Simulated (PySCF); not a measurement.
Isomers of CH11GeNSi2 and their computed core-level spectra.

Level of theory: PySCF 2.14.0, delta-SCF UKS SCAN, pcX-2 on the ionised atom, pcseg-1 elsewhere, spin-free X2C. Geometries: PBE0-D3(BJ)/def2-SVP; isolated species, one conformer each.

Line lists (1s up to Mg, 2p3/2 beyond, nothing for Ge; areas count atoms within a level, one atom standing for each set equivalent by bonding):
1. C 1s: 291.60 eV; N 1s: 404.33 eV; Si 2p3/2: 106.12 (area 1), 106.32 (area 1) eV
2. C 1s: 289.67 eV; N 1s: 403.86 eV; Si 2p3/2: 106.46 (area 1), 106.62 (area 1) eV
3. C 1s: 290.41 eV; N 1s: 403.50 eV; Si 2p3/2: 106.91 eV

Structures:
A. `[CH3][GeH2][N]([SiH3])[SiH3]`
B. `[NH]([SiH2]C[SiH3])[GeH3]`
C. `CN[Si@@H]([SiH3])[GeH3]`

Question: Which list belongs to which compound?

Answer: 
- 1 = C: another candidate has the same counts of sites, so positions decide. C 1s: 291.60 N-methyl carbon; N 1s: 404.33 silicon-bound nitrogen; Si 2p3/2: 106.12 SiH3 silicon, 106.32 SiH silicon.
- 2 = B: another candidate has the same counts of sites, so positions decide. C 1s: 289.67 sp3 carbon bound to silicon; N 1s: 403.86 silicon-bound nitrogen; Si 2p3/2: 106.46 SiH3 silicon, 106.62 SiH2 silicon.
- 3 = A: no other candidate has these counts of sites. C 1s: 290.41 sp3 carbon bound to germanium; N 1s: 403.50 nitrogen bridging silicon atoms; Si 2p3/2: 106.91 SiH3 silicon (×2).

2p3/2 and 2p1/2 are the ΔSCF energy of one spin-free 2p hole plus the eigenvalues of a spin–orbit and ligand-field matrix of the shell.

Cost: 3 timed runs behind this (inputs of 16 atoms) needed 49 to 68 s of wall time each, on one thread (processor not recorded).
